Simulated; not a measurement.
# Ligand exchange: C3F6 + GeH3(CF3) → C3HF5 + GeH2(CF3)F

Gas-phase species: C3F6 `FC(F)=C(F)C(F)(F)F`, singlet; GeH3(CF3) (trifluoromethylgermane), singlet; C3HF5 `F/C=C(\F)C(F)(F)F`, singlet; GeH2(CF3)F, singlet. The partners trade F for H: C–F and Ge–H bonds give way to C–H and Ge–F.

Shapes, held fixed at every level: PBE0-D4/def2-TZVP. Programs: an electronic-structure code. The zero-point and thermal change to 298 K, harmonic and unscaled (PBE0-D4/def2-TZVP), is +7.5 kJ/mol.

| level | kind | ΔH(298 K) (kJ/mol) | less CCSD(T)/def2-TZVPP |
| --- | --- | --- | --- |
| SPW92/def2-TZVPP | LDA | -92.5 | +34.0 |
| PBE-D4/def2-TZVPP | GGA | -111.4 | +15.1 |
| BHLYP-D4/def2-TZVPP | global hybrid | -127.7 | -1.2 |
| B2PLYP/def2-TZVPP | double hybrid | -128.9 | -2.4 |
| MP2/def2-SVP | perturbation theory | -116.9 | +9.6 |
| CCSD(T)/def2-SVP | coupled cluster or CI | -109.8 | +16.7 |
| CCSD/def2-SVP | coupled cluster or CI | -112.4 | +14.1 |
| CCSD(T)/def2-TZVPP | coupled cluster or CI | -126.5 | 0.0 |

The highest level, CCSD(T)/def2-TZVPP, gives ΔH(298 K) = -126.5 kJ/mol; the levels span -128.9 to -92.5. The column of differences is taken from that level and isn't an error. No measured value is set beside it here. Relativity is left out for Ge. Outer-core shells of Ge are correlated, in sets that cover them unevenly.

Cost: 28 timed runs behind this (inputs of 8 to 9 atoms) took 0.8 s to 5.1 min of wall time each (median 4.9 s), on 2 to 8 threads of various AMD EPYC and Arm Neoverse processors (where recorded), plus one NVIDIA H100 GPU for 7 of the runs. Some hosts and some GPUs were shared, so the times are rough. The program was a development build.
